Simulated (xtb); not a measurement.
xtb input (GFN1-xTB):

```bash
xtb mol.xyz --gfn 1 --sp --chrg 0 --uhf 0
```
mol.xyz:
```
16

C      2.49687042    -0.60446817     0.16508473
C      1.13015804    -0.06323212    -0.07042139
C      0.69777047     1.02965613    -0.78082640
C     -0.72254970     1.08529557    -0.67588512
C     -1.12971357     0.02529581     0.09655071
N      0.00776744    -0.66296463     0.45662897
C     -2.48499279    -0.40930927     0.53317296
H      2.60742680    -1.62327767    -0.21917868
H      2.75355187    -0.62421532     1.22884155
H      3.23237101     0.02012223    -0.34007384
H      1.33385289     1.71446089    -1.31749725
H     -1.37527028     1.82058775    -1.11733191
H      0.01746320    -1.49051571     1.02661986
H     -2.72966933    -1.41420293     0.17515616
H     -3.23581122     0.27350600     0.13783204
H     -2.58354426    -0.41514057     1.62317639
```

Output:

```
           -------------------------------------------------
          |                Calculation Setup                |
           -------------------------------------------------

           -------------------------------------------------
          |                 G F N 1 - x T B                 |
           -------------------------------------------------

        Reference                      10.1021/acs.jctc.7b00118
      * Hamiltonian:
        H0-scaling (s, p, d)           1.850000    2.250000    2.000000
        zeta-weighting                 0.000000
      * Dispersion:
        s8                             2.400000
        a1                             0.630000
        a2                             5.000000
        s9                             0.000000
      * Repulsion:
        kExp                           1.500000
        rExp                           1.000000
      * Coulomb:
        alpha                          2.000000
        third order                    atomic
        anisotropic                    false
      * Halogen bond correction:
        rad-scale                      1.300000
        damping                        0.440000

          ...................................................
          :                      SETUP                      :
          :.................................................:
          :  # basis functions                  46          :
          :  # atomic orbitals                  46          :
          :  # shells                           32          :
          :  # electrons                        38          :
          :  # halogen bonds                     0          :
          :  max. iterations                   250          :
          :  Hamiltonian                  GFN1-xTB          :
          :  restarted?                      false          :
          :  GBSA solvation                  false          :
          :  PC potential                    false          :
          :  electronic temp.          300.0000000     K    :
          :  accuracy                    1.0000000          :
          :  -> integral cutoff          0.2500000E+02      :
          :  -> integral neglect         0.1000000E-07      :
          :  -> SCF convergence          0.1000000E-05 Eh   :
          :  -> wf. convergence          0.2000000E-04 e    :
          :  Broyden damping             0.4000000          :
          :  net charge                          0          :
          :  unpaired electrons                  0          :
          ...................................................

 iter      E             dE          RMSdq      gap      omega  full diag
   1    -21.0071807 -0.210072E+02  0.895E+00    4.92       0.0  T
   2    -21.0466750 -0.394943E-01  0.534E+00    4.55       1.0  T
   3    -21.0416736  0.500139E-02  0.101E+00    4.71       1.0  T
   4    -21.0501294 -0.845585E-02  0.169E-01    4.59       1.0  T
   5    -21.0502605 -0.131053E-03  0.110E-02    4.59       2.3  T
   6    -21.0502611 -0.613813E-06  0.243E-03    4.59      10.3  T
   7    -21.0502611 -0.168974E-07  0.474E-04    4.59      52.8  T
   8    -21.0502611 -0.141299E-08  0.306E-05    4.59     815.8  T
   9    -21.0502611 -0.148290E-10  0.988E-06    4.59    2529.5  T

   *** convergence criteria satisfied after 9 iterations ***

         #    Occupation            Energy/Eh            Energy/eV
      -------------------------------------------------------------
         1        2.0000           -0.7856798             -21.3794
       ...           ...                  ...                  ...
        13        2.0000           -0.5005107             -13.6196
        14        2.0000           -0.4936416             -13.4327
        15        2.0000           -0.4929543             -13.4140
        16        2.0000           -0.4763058             -12.9609
        17        2.0000           -0.4718953             -12.8409
        18        2.0000           -0.4088446             -11.1252
        19        2.0000           -0.3813728             -10.3777 (HOMO)
        20                         -0.2127125              -5.7882 (LUMO)
        21                         -0.1687100              -4.5908
        22                         -0.1341173              -3.6495
        23                         -0.1330499              -3.6205
        24                         -0.1091978              -2.9714
       ...                                ...                  ...
        46                          0.6949502              18.9106
      -------------------------------------------------------------
                  HL-Gap            0.1686603 Eh            4.5895 eV
             Fermi-level           -0.2970427 Eh           -8.0829 eV

 SCC (total)                   0 d,  0 h,  0 min,  0.013 sec
 SCC setup                      ...        0 min,  0.000 sec (  0.764%)
 Dispersion                     ...        0 min,  0.000 sec (  0.424%)
 classical contributions        ...        0 min,  0.000 sec (  0.231%)
 integral evaluation            ...        0 min,  0.003 sec ( 24.585%)
 iterations                     ...        0 min,  0.003 sec ( 23.376%)
 molecular gradient             ...        0 min,  0.006 sec ( 49.539%)
 printout                       ...        0 min,  0.000 sec (  0.971%)

         :::::::::::::::::::::::::::::::::::::::::::::::::::::
         ::                     SUMMARY                     ::
         :::::::::::::::::::::::::::::::::::::::::::::::::::::
         :: total energy             -20.737590401963 Eh    ::
         :: gradient norm              0.021142686318 Eh/a0 ::
         :: HOMO-LUMO gap              4.589480518465 eV    ::
         ::.................................................::
         :: SCC energy               -21.050261112412 Eh    ::
         :: -> electrostatic           0.009774941686 Eh    ::
         :: repulsion energy           0.318815072119 Eh    ::
         :: dispersion energy         -0.006144361670 Eh    ::
         :: halogen bond corr.         0.000000000000 Eh    ::
         :: add. restraining           0.000000000000 Eh    ::
         :: total charge              -0.000000000000 e     ::
         :::::::::::::::::::::::::::::::::::::::::::::::::::::

           -------------------------------------------------
          |                Property Printout                |
           -------------------------------------------------

    * Orbital Energies and Occupations

         #    Occupation            Energy/Eh            Energy/eV
      -------------------------------------------------------------
         1        2.0000           -0.7856798             -21.3794
       ...           ...                  ...                  ...
         7        2.0000           -0.5872376             -15.9795
         8        2.0000           -0.5551935             -15.1076
         9        2.0000           -0.5430150             -14.7762
        10        2.0000           -0.5292126             -14.4006
        11        2.0000           -0.5225643             -14.2197
        12        2.0000           -0.5223393             -14.2136
        13        2.0000           -0.5005107             -13.6196
        14        2.0000           -0.4936416             -13.4327
        15        2.0000           -0.4929543             -13.4140
        16        2.0000           -0.4763058             -12.9609
        17        2.0000           -0.4718953             -12.8409
        18        2.0000           -0.4088446             -11.1252
        19        2.0000           -0.3813728             -10.3777 (HOMO)
        20                         -0.2127125              -5.7882 (LUMO)
        21                         -0.1687100              -4.5908
        22                         -0.1341173              -3.6495
        23                         -0.1330499              -3.6205
        24                         -0.1091978              -2.9714
        25                         -0.0781537              -2.1267
        26                         -0.0748939              -2.0380
        27                         -0.0653132              -1.7773
        28                         -0.0648987              -1.7660
        29                         -0.0513807              -1.3981
        30                         -0.0475498              -1.2939
       ...                                ...                  ...
        46                          0.6949502              18.9106
      -------------------------------------------------------------
                  HL-Gap            0.1686603 Eh            4.5895 eV
             Fermi-level           -0.2970427 Eh           -8.0829 eV

  Mulliken/CM5 charges         n(s)   n(p)   n(d)
     1C    -0.09301 -0.23241   1.004  3.089  0.000
     2C     0.09055  0.14089   1.038  2.871  0.000
     3C    -0.09818 -0.14290   1.045  3.053  0.000
     4C    -0.09818 -0.14290   1.045  3.053  0.000
     5C     0.09055  0.14089   1.038  2.871  0.000
     6N    -0.27334 -0.63165   1.423  3.850  0.000
     7C    -0.09301 -0.23241   1.004  3.089  0.000
     8H     0.03304  0.08590   0.967  0.000  0.000
     9H     0.03304  0.08590   0.967  0.000  0.000
    10H     0.03855  0.09146   0.961  0.000  0.000
    11H     0.02237  0.07894   0.978  0.000  0.000
    12H     0.02237  0.07894   0.978  0.000  0.000
    13H     0.22062  0.41610   0.779  0.000  0.000
    14H     0.03304  0.08590   0.967  0.000  0.000
    15H     0.03855  0.09146   0.961  0.000  0.000
    16H     0.03304  0.08590   0.967  0.000  0.000

Wiberg/Mayer (AO) data.
largest (>0.10) Wiberg bond orders for each atom

 ---------------------------------------------------------------------------
     #   Z sym  total        # sym  WBO       # sym  WBO       # sym  WBO
 ---------------------------------------------------------------------------
     1   6 C    3.996 --     2 C    1.025    10 H    0.985     8 H    0.976
                             9 H    0.976
     2   6 C    3.922 --     3 C    1.553     6 N    1.165     1 C    1.025
                             5 C    0.119
     3   6 C    3.979 --     2 C    1.553     4 C    1.303    11 H    0.979
     4   6 C    3.979 --     5 C    1.553     3 C    1.303    12 H    0.979
     5   6 C    3.922 --     4 C    1.553     6 N    1.165     7 C    1.025
                             2 C    0.119
     6   7 N    3.444 --     2 C    1.165     5 C    1.165    13 H    0.919
     7   6 C    3.996 --     5 C    1.025    15 H    0.985    16 H    0.976
                            14 H    0.976
     8   1 H    1.006 --     1 C    0.976
     9   1 H    1.006 --     1 C    0.976
    10   1 H    1.004 --     1 C    0.985
    11   1 H    1.000 --     3 C    0.979
    12   1 H    1.000 --     4 C    0.979
    13   1 H    0.954 --     6 N    0.919
    14   1 H    1.006 --     7 C    0.976
    15   1 H    1.004 --     7 C    0.985
    16   1 H    1.006 --     7 C    0.976
 ---------------------------------------------------------------------------

Topologies differ in total number of bonds
Writing topology from bond orders to xtbtopo.mol

 dipole moment from electron density (au)
     X       Y       Z
   0.0104  -0.8837   0.6087  total (Debye):    2.728

           -------------------------------------------------
          | TOTAL ENERGY              -20.737590401963 Eh   |
          | GRADIENT NORM               0.021142686318 Eh/α |
          | HOMO-LUMO GAP               4.589480518465 eV   |
           -------------------------------------------------

------------------------------------------------------------------------
------------------------------------------------------------------------
 total:
Note: The following floating-point exceptions are signalling: IEEE_DENORMAL
normal termination of xtb
 SCF:
```
